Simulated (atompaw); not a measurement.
## PBEsol PAW (atompaw) dataset for einsteinium (Es), scalar-relativistic all-electron reference.

- Element: Es (Z = 99)
- Generator: atompaw 4.2.0.5
- Type: PAW
- Functional: PBEsol
- Relativity: scalar-relativistic
- Frozen core: [Xe] 4f14 5d10 5f10
- Valence charge: 11
- Reference configuration: 6s2 6p6 6d1 7s2 7p0
- Partial waves: 6s (bound): rc 2.00 bohr; 7s (bound): rc 3.00 bohr; 6p (bound): rc 2.20 bohr; 7p (bound, empty): rc 3.00 bohr; 6d (bound): rc 3.00 bohr; 6d channel at 0.2 Ry: rc 3.00 bohr; 6f channel at 0.05 Ry: rc 3.00 bohr; 6f channel at 0.95 Ry: rc 3.00 bohr
- Local potential: ultrasoft scheme with l = 4 at 0.5 Ry, radius 2.20 bohr
- Core correction: smooth core density matched at 2.95 bohr
- Augmentation charge: sinc compensation charge, radius 2.20 bohr; PAW radius 3.00 bohr; waves and projectors: custom rrkj gramschmidtortho

Question: Does the generator finish with these settings?

Answer: No. atompaw 4.2.0.5 stopped with "atompaw: The overlap operator has at least one negative eigenvalue!": the overlap operator built from these waves and projectors is not positive definite.

The atompaw run behind this lasted 7.8 s of wall time on one thread (processor not recorded).
